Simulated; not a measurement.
Q: Excited configurations of the radium ion Ra3+: one electron is placed in a higher orbital outside [Hg] 6p4. The ground configuration is [Hg] 6p5. All-electron calculation, Dirac Kohn-Sham, PBE, spin-unpolarised, spherical densities, point nucleus; open shells are shared between the two j in proportion to 2j + 1. Program: a radial shooting solver on a logarithmic mesh with Libxc functionals. Excitation = E - E(ground); binding = E(ion) - E, where the ion is the core of charge +4; n* = 4/sqrt(2 binding) in atomic units, and the quantum defect is n - n*. Eigenvalue and <r> are those of j = l + 1/2.

outer orbital  excitation (eV)  binding (eV)     n*  quantum defect  eigenvalue (eV)  <r> (bohr)
5f                      21.052        23.792  3.025           1.975          -18.054       1.954
6d                      19.656        25.188  2.940           3.060          -21.000       2.815
7s                      20.392        24.452  2.984           4.016          -21.446       3.502
7p                      25.524        19.319  3.357           3.643          -16.436       4.298
7d                      31.359        13.485  4.018           2.982          -11.759       5.610
7f                      36.482         8.362  5.102           1.898           -7.281       8.535

Estimate the row for 6f.

A: excitation (eV) 32.306; binding (eV) 12.537; n* 4.167; quantum defect 1.833; eigenvalue (eV) -10.628; <r> (bohr) 5.142. The Delta-SCF ionisation energy is 44.844 eV (NIST Atomic Spectra Database: 41 eV, theoretical). Self-interaction in the functional shifts the binding energies and quantum defects, so they are the method's values and not measured ones. Spin polarisation and multiplet splitting are left out, so open shells lie too high by an amount that depends on their filling. Sharing an open shell by 2j + 1 raises it above the true ground level by a part of the spin-orbit splitting, which enters the differences from NIST.

Beside tabulated values, note that spin-unpolarised runs miss the spin-polarisation part of the exchange energy of open shells.

Time and hardware: 9 timed runs behind this took 0.2 to 0.23 s of wall time each (median 0.21 s), on one thread (processor not recorded).
